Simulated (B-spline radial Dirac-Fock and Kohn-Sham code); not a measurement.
**Mt⁸⁺: scattering cross sections and density moments**

System: the Mt⁸⁺ ion in the configuration 1s2 2s2 2p6 3s2 3p6 3d10 4s2 4p6 4d10 4f14 5s2 5p6 5d10 5f14 6s2 6p6 6d1 (predicted ground configuration).

The run's input, task.json:

```json
{"items": [{
  "Z": 109,
  "q": 8,
  "cfg": [[1, 0, 2], [2, 0, 2], [2, 1, 6], [3, 0, 2], [3, 1, 6], [3, 2, 10], [4, 0, 2], [4, 1, 6], [4, 2, 10], [4, 3, 14], [5, 0, 2], [5, 1, 6], [5, 2, 10], [5, 3, 14], [6, 0, 2], [6, 1, 6], [6, 2, 1]],
  "A": 277,
  "rrms": 6.0196,
  "do": ["scatter"],
  "s": [0.0, 0.05, 0.1, 0.15, 0.2, 0.25, 0.3, 0.35, 0.4, 0.45, 0.5, 0.6, 0.7, 0.8, 0.9, 1.0, 1.1, 1.2, 1.4, 1.6, 1.8, 2.0, 2.5, 3.0, 3.5, 4.0, 5.0, 6.0],
  "pz": [0, 0.1, 0.2, 0.3, 0.4, 0.5, 0.6, 0.8, 1.0, 1.2, 1.4, 1.6, 1.8, 2.0, 2.5, 3.0, 4.0, 5.0, 7.0, 10.0, 15.0, 20.0, 30.0, 40.0, 60.0, 100.0],
  "hv_scatter": [1000, 5000, 10000, 17479.3, 20000, 30000, 500000, 1000000]
}]}
```

Command: `python xray_run.py task.json out`

Method: Dirac-Fock orbitals of the configuration average with a finite nucleus. Computed with a B-spline atomic structure program.

```
Sum of ⟨r⟩                          : 42.78 bohr
Sum of ⟨r²⟩                         : 33.62 bohr²
Sum of ⟨1/r⟩                        : 1096.7 per bohr
Langevin diamagnetic susceptibility : -26.6 × 10⁻⁶ cm³/mol
Lamb shielding (α²/3)Σ⟨1/r⟩         : 19470 ppm
```

Coherent scattering is the Thomson cross section weighted by f₀², without anomalous dispersion; incoherent scattering is Klein-Nishina weighted by S. The Lamb formula is the non-relativistic shielding expression. Electron correlation is left out.

```
hν (keV)  coherent (b)  incoherent (b)  incoherent per electron (b)
       1          6680          0.4988                      0.00494
       5          4989           6.919                       0.0685
      10          3139           14.32                        0.142
 17.4793          1842           22.36                        0.221
      20          1589           24.46                        0.242
      30         961.8           30.37                        0.301
     500         9.402           28.08                        0.278
    1000         2.561           20.97                        0.208
```

Incoherent scattering overtakes coherent scattering between 30 and 500 keV.
